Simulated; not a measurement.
Reactions of `CO[SiH3]`.

Isolated molecules relaxed with PBE0-D4/def2-TZVP; ΔE leaves out vibrations. CCSD(T)/CBS adds triple-zeta CCSD(T) − MP2 to the extrapolated MP2 energy (def2 sets, frozen cores). This one scheme is used for every species. DFT in def2-TZVPP. Elements past krypton have def2 core potentials. For Ge, Se, Te, W outer-core shells are correlated without core-valence functions, which leaves a few kJ/mol of doubt a bond. Scalar relativity is left out up to krypton. One conformer a species, not always the lowest.

| reaction | CCSD/CBS(def2) (kcal/mol) | ωB97M-V (kcal/mol) | PBE-D4 (kcal/mol) | CCSD(T)/CBS(def2) (kcal/mol) |
| --- | --- | --- | --- | --- |
| `CO[SiH3]` + `[OH][Al]([OH])[O][SiH3]` → `[OH][Al]([O][SiH3])[O][SiH3]` + CH₃OH | -5.3 | -4.6 | -3.9 | -5.0 |
| `CO[SiH3]` + `[O]=[W]([OH])([F])=[S]` → `C[O][W](=[O])([F])=[S]` + silanol | -3.4 | -2.8 | -3.3 | -3.7 |
| `CO[SiH3]` + `[NH2][Ge][OH]` → `[NH2][Ge][O][SiH3]` + CH₃OH | -4.7 | -4.1 | -3.9 | -4.7 |
| `CO[SiH3]` + H₂Te → `[SiH3][TeH]` + CH₃OH | 6.8 | 7.6 | 3.7 | 6.3 |
| `CO[SiH3]` + `N=C1OCO1` → `N=C1OC([SiH3])O1` + CH₃OH | 26.5 | 25.9 | 22.7 | 25.7 |
| `CO[SiH3]` + `C[SiH2][AlH][OH]` → `C[SiH2][AlH][O][SiH3]` + CH₃OH | -5.3 | -4.7 | -4.2 | -5.1 |
| `CO[SiH3]` + `CSS` → `CSS[SiH3]` + CH₃OH | 7.4 | 7.2 | 3.9 | 6.5 |
| `CO[SiH3]` + `C[SiH2][GeH2][F]` → `[F][GeH2][SiH2][SiH3]` + dimethyl ether | 38.7 | 38.5 | 31.8 | 38.1 |
| `CO[SiH3]` + `CB(N)O` → `CNB(C)O` + silanol | -3.3 | -2.8 | -3.4 | -3.5 |
| `CO[SiH3]` + `[GeH3][Se][GeH3]` → `[SiH3][Se][GeH3]` + `C[O][GeH3]` | 15.1 | 14.9 | 13.2 | 14.6 |

Largest T1 diagnostic: 0.023, for `[O]=[W]([OH])([F])=[S]`.

Wall-clock times of runs on species here (3 to 14 atoms): PBE-D4/def2-TZVPP single point (25 runs), 0.3 to 4 s each; PBE0-D4/def2-TZVP vibrational analysis (20 runs), 1.5 s to 3.5 min each. They ran on 2 to 8 threads of various AMD EPYC, Arm Neoverse and Intel Xeon processors (where recorded). Some hosts were shared, so the times are rough. The program was a development build.
